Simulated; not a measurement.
The numbers below are computed, except where a source is named.
Species: the lawrencium ion Lr3+. Configuration: [Rn] 5f14 (the NIST ground configuration). Level of theory: scalar-relativistic Kohn-Sham, BLYP, spin-polarised, spherical densities, finite nucleus; Fermi nuclear charge, rms radius 5.95 fm (estimated from 0.836 A^(1/3) + 0.57 fm) (a radial shooting solver on a logarithmic mesh with Libxc functionals).

Local quantities along the radius. ELF = 1/(1 + alpha^2) is the electron localisation function; alpha = (tau - tau_W)/tau_unif compares the Pauli kinetic energy density with that of the uniform gas (summed over spins); 4 pi r^2 rho is in e/bohr. tau is taken from the large components.

| r (bohr) | ELF | alpha | 4 pi r^2 rho |
|---|---|---|---|
| 0.0006653 | 1.000 | 0.01520 | 25.51 |
| 0.000909 | 1.000 | 0.01811 | 36.85 |
| 0.001242 | 1.000 | 0.02240 | 52.09 |
| 0.001696 | 0.999 | 0.02907 | 71.62 |
| 0.002299 | 0.998 | 0.03977 | 94.29 |
| 0.003141 | 0.996 | 0.05940 | 119.2 |
| 0.004291 | 0.990 | 0.09820 | 141.2 |
| 0.005862 | 0.967 | 0.1836 | 154.1 |
| 0.008009 | 0.869 | 0.3879 | 152.9 |
| 0.01094 | 0.583 | 0.8454 | 140.6 |
| 0.01495 | 0.345 | 1.379 | 133.9 |
| 0.02042 | 0.431 | 1.148 | 153.4 |
| 0.0279 | 0.687 | 0.6747 | 193.6 |
| 0.03781 | 0.735 | 0.6000 | 208.8 |
| 0.05165 | 0.477 | 1.047 | 179.0 |
| 0.07057 | 0.381 | 1.274 | 170.6 |
| 0.0964 | 0.668 | 0.7053 | 204.8 |
| 0.1317 | 0.572 | 0.8645 | 174.4 |
| 0.1799 | 0.341 | 1.390 | 134.9 |
| 0.2458 | 0.683 | 0.6812 | 156.0 |
| 0.3358 | 0.553 | 0.8993 | 103.1 |
| 0.4588 | 0.324 | 1.445 | 57.71 |
| 0.6218 | 0.640 | 0.7492 | 56.17 |
| 0.8494 | 0.511 | 0.9783 | 36.85 |
| 1.16 | 0.484 | 1.033 | 20.17 |
| 1.585 | 0.512 | 0.9764 | 9.160 |
| 2.166 | 0.268 | 1.651 | 2.383 |
| 2.959 | 0.029 | 5.799 | 0.2810 |
| 4.042 | 0.000 | 48.71 | 0.01163 |
| 5.522 | 0.000 | 1122 | 0.0001244 |

On this mesh the ELF has minima near r = 0.015, 0.061, 0.18, 0.46, 1.00 bohr, which separate the shells, and maxima near 0.032 (0.75), 0.11 (0.69), 0.29 (0.70), 0.62 (0.64), 1.4 (0.52).

Self-consistent cycle (total energy in hartree, residual of the potential): 1: -37454.08532, 3e+01; 2: -37488.15549, 1e+01; 3: -37492.52986, 2e+00; 4: -37491.11954, 2e+00; 5: -37491.86390, 4e-01; 6: -37491.91881, 8e-02; 7: -37491.92184, 4e-03; 8: -37491.92194, 7e-03; 9: -37491.92200, 1e-03; 10: -37491.92201, 6e-04; 11: -37491.92200, 2e-04; 12: -37491.92200, 1e-05; 13: -37491.92200, 1e-07; 14: -37491.92200, 4e-08; 15: -37491.92200, 4e-09.

Timing: the calculation behind this took 0.44 s (wall time) on one thread of Intel Xeon Platinum 8488C. The host was shared with other jobs, which can slow a run.
